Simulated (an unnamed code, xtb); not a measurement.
One start, two levels: Al(Me)(OSiH3) (intended: SMILES [CH3][Al][O][SiH3]), positions of C2 and O6 exchanged.

```xyz
10

Al     0.3534     0.7925     0.7122
C      0.3837     0.2056    -0.8728
H      0.2613     0.3258     3.2653
H     -0.9178    -0.7514     2.5148
H     -1.3014     0.9530     2.7537
O     -0.5004     0.2576     2.4830
Si     0.4222    -0.3417    -2.4165
H      0.8992    -1.7233    -2.3683
H      1.3441     0.5324    -3.1415
H     -0.9444    -0.2504    -2.9300
```
Charge 0, spin multiplicity 2.

With GFN2-xTB in xtb the first stationary point (minimum) lies 273.7 kcal/mol below the start; it is another isomer (relative to the intended structure: lost C2–H4, C2–H5, O6–Si7; formed Al1–H5, C2–Si7, H4–O6), SMILES [OH][AlH][CH][SiH3]; point group Cs.

Problem. What does PBE0/def2-TZVP, unrestricted as run in the unnamed code give from the same start?

Solution. A different structure: the first stationary point (very flat minimum (lowest mode 7i cm⁻¹; its symmetry is not resolved)) lies 134.9 kcal/mol below the start; it is another isomer (relative to the intended structure: lost C2–H3, C2–H4, C2–H5, O6–Si7; formed Al1–H3, C2–Si7, H4–O6, H5–O6); point group C1.
Bonds (Å): Al1–C2 1.783, Al1–H3 1.575, Al1–O6 1.971, C2–Si7 1.798, H4–O6 0.968, H5–O6 0.964, Si7–H8 1.498, Si7–H9 1.496, Si7–H10 1.498; angles (°): C2–Al1–H3 154.4, C2–Al1–O6 103.5, H3–Al1–O6 101.6, Al1–C2–Si7 171.7, Al1–O6–H4 106.3, Al1–O6–H5 122.8, H4–O6–H5 109.4, C2–Si7–H8 114.7, C2–Si7–H9 109.7, C2–Si7–H10 113.6, H8–Si7–H9 106.6, H8–Si7–H10 105.1, H9–Si7–H10 106.5. GFN2-xTB: This xTB method has no spin polarisation; the multiplicity only sets the occupations.
PBE0: Another start of this set ends 109.9 kcal/mol lower at this level (the intended structure, SMILES [CH3][Al][O][SiH3]; Cs).
PBE0: <S²> = 0.76. Bonds are judged by distance (1.2 times the sum of covalent radii, 1.32 for bridging hydrogen, 1.5 where pieces are held stiffly; atoms across a flat four-ring of two O, N, S or halogen bridges, and doubly bridged s-block atoms, are not joined).
